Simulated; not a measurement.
Results of a calculation; reference values are marked as such.
Pr+, 58 electrons, occupied as [Xe] 4f3 6p1 (not the ground configuration). Code: a radial shooting solver on a logarithmic mesh with Libxc functionals. Model: scalar-relativistic Kohn-Sham, LDA (Slater exchange, Perdew-Wang correlation), spin-polarised, spherical densities, point nucleus; open shells are filled with parallel spins first (spin-orbit coupling, left out, can overturn this in heavy ions).

Radial electron density D(r) = 4 pi r^2 rho(r):

```
   r/bohr * D(r) (the largest magnitude, 102, reaches the edge; | marks zero)
0.0009912 | *
 0.001163 | *
 0.001354 |  *
 0.001589 |  *
  0.00185 |   *
 0.002171 |     *
 0.002527 |      *
 0.002966 |        *
 0.003453 |          *
 0.004052 |             *
 0.004717 |                *
 0.005535 |                   *
 0.006444 |                       *
 0.007562 |                           *
 0.008804 |                               *
  0.01033 |                                   *
  0.01203 |                                      *
  0.01411 |                                        *
  0.01643 |                                         *
  0.01928 |                                        *
  0.02245 |                                       *
  0.02634 |                                     *
  0.03067 |                                    *
  0.03599 |                                    *
   0.0419 |                                       *
  0.04916 |                                            *
  0.05724 |                                                 *
  0.06717 |                                                     *
  0.07819 |                                                      *
  0.09176 |                                                   *
   0.1068 |                                             *
   0.1254 |                                        *
   0.1459 |                                        *
   0.1713 |                                           *
   0.1994 |                                               *
    0.234 |                                             *
   0.2724 |                                     *
   0.3196 |                          *
   0.3721 |                   *
   0.4367 |                 *
   0.5084 |                   *
   0.5966 |                    *
   0.6945 |                 *
    0.815 |            *
   0.9488 |        *
    1.113 |     *
    1.296 |    *
    1.521 |   *
    1.771 |  *
    2.078 | *
    2.419 |*
    2.839 |*
    3.305 *
    3.878 *
    4.515 *
    5.299 *
    6.168 *
    7.239 *
    8.427 *
    9.889 *
    11.51 *
    13.51 *
```

D(r) has 4 maxima, at r = 0.0168, 0.0745, 0.209, 0.582 bohr, and minima at 0.0322, 0.138, 0.423 bohr, inside which lie 1.95, 11.17, 29.07 electrons.

Run time: the calculation behind this took 0.27 s of wall time on one thread (processor not recorded).
